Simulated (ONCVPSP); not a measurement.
## An odd input for ONCVPSP 4.0.1 (polonium (Po))

Command:

```bash
oncvpspr.x < Po.dat > Po.out
```

Input:

```
# ATOM AND REFERENCE CONFIGURATION
# atsym  z   nc   nv     iexc    psfile
  Po 84.00   10    5  -001012      upf
#
#   n    l    f
    1    0    2.00
    2    0    2.00
    2    1    6.00
    3    0    2.00
    3    1    6.00
    3    2   10.00
    4    0    2.00
    4    1    6.00
    4    2   10.00
    4    3   14.00
    5    0    2.00
    5    1    6.00
    5    2   10.00
    6    0    2.00
    6    1    4.00
#
# PSEUDOPOTENTIAL AND OPTIMIZATION
# lmax
    2
#
#   l,   rc,      ep,       ncon, nbas, qcut
    0    1.40    0.00    4    9    8.20
    1    1.75    0.00    4   11    6.60
    2    1.20    0.00    4    8    8.00
#
# LOCAL POTENTIAL
# lloc, lpopt,  rc(5),   dvloc0
    2    5    1.20    0.00
#
# VANDERBILT-KLEINMAN-BYLANDER PROJECTORs
# l, nproj, debl
    0    3    2.60
    1    2    3.70
    2    0    0.40
#
# MODEL CORE CHARGE
# icmod, fcfact, rcfact
    0    0.00    0.00
#
# LOG DERIVATIVE ANALYSIS
# epsh1, epsh2, depsh
   -8.00    5.00    0.04
#
# OUTPUT GRID
# rlmax, drl
    6.00    0.01
#
# TEST CONFIGURATIONS
# ncnf
    4
# nvcnf
#   n    l    f
    5
    5    0    2.00
    5    1    6.00
    5    2   10.00
    6    0    2.00
    6    1    3.00
#
    5
    5    0    2.00
    5    1    6.00
    5    2   10.00
    6    0    2.00
    6    1    2.00
#
    5
    5    0    2.00
    5    1    6.00
    5    2   10.00
    6    0    2.00
    6    1    1.00
#
    5
    5    0    2.00
    5    1    6.00
    5    2   10.00
    6    0    1.00
    6    1    5.00
#
```

This is an input that runs to its end, with one change: nbas of l = 1 set to 11. The unchanged file is no sound one. The potential misses its own reference levels by up to 2.1 eV, so it is not fit for use.

Q: How does the run end?

A: The program refuses the input: "test_data: must have ncon+3 <= nbas <= ncon+5, l= 1".

```
ONCVPSP  (Optimized Norm-Conservinng Vanderbilt PSeudopotential)
relativistic version 4.0.1

test_data: must have ncon+3 <= nbas <= ncon+5, l=   1
 for nproj=2
ERROR: test_data found   1 ERROR; stopping
```
